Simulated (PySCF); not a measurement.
Static polarisabilities and like-pair C6 coefficients by linear response at B3LYP/def2-SVPD (PySCF, frozen core in the response, non-relativistic, gas phase), PBE0-D3(BJ)/def2-SVP geometries, one conformer each; atomic units unless stated. Spin–orbit coupling is left out although an atom past zinc is present.

```json
{"label": "P", "species": "`Br/C=C\\COCOC`", "α": "94.9", "C6": "3653"}
{"label": "Q", "species": "`OC(c1ccncc1)=O`", "α": "82.5", "C6": "2653"}
{"label": "R", "species": "`C=C(F)C#N`", "α": "42.6", "C6": "726.6"}
{"label": "S", "species": "`CCOB(OC)OC`", "α": "76.5", "C6": "2684"}
```

Problem. Estimate the unlike-pair coefficients by the rule C6(AB) = 2·C6(AA)·C6(BB) / [C6(AA)·αB/αA + C6(BB)·αA/αB], and compare with the geometric mean.

Solution. 
```csv
pair,combination rule,geometric mean,ratio
PQ,3112,3113,1.000
PR,1629,1629,1.000
PS,3125,3131,0.998
QR,1388,1388,1.000
QS,2660,2668,0.997
RS,1393,1397,0.998
```

The rule is exact for one-pole polarisabilities and never exceeds the geometric mean; the two meet where both partners have the same effective excitation energy. These unlike-pair values are estimates, not computed integrals.

Time and hardware: 4 timed runs behind this (TDDFT B3LYP/def2-SVPD; inputs of 7 to 19 atoms) took 7.2 s to 2.4 min of wall time each, on one thread of Arm Neoverse V2 (where recorded). Some hosts were shared, so the times are rough.
